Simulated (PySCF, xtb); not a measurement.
pyridine (C₅H₅N), SMILES c1ccncc1.

Harmonic wavenumbers (cm⁻¹) from GFN2-xTB run with xtb at its own minimum, in rising order: 326, 376, 581, 617, 687, 720, 892, 913, 926, 937, 986, 1081, 1098, 1101, 1166, 1208, 1275, 1284, 1409, 1450, 1574, 1582, 3054, 3055, 3069, 3090, 3093.

### Question
What does B3LYP-D3(BJ)/def2-SVP run with PySCF give at its own minimum? (An estimate is asked for; the answer gives what the named calculation found.)

### Answer
386, 426, 613, 672, 720, 769, 902, 963, 1012, 1014, 1030, 1050, 1077, 1091, 1158, 1237, 1323, 1372, 1475, 1512, 1641, 1641, 3146, 3149, 3180, 3196, 3203. Paired by order, the mean absolute difference is 57 cm⁻¹ and the zero-point energies are 53.7 and 55.7 kcal/mol.
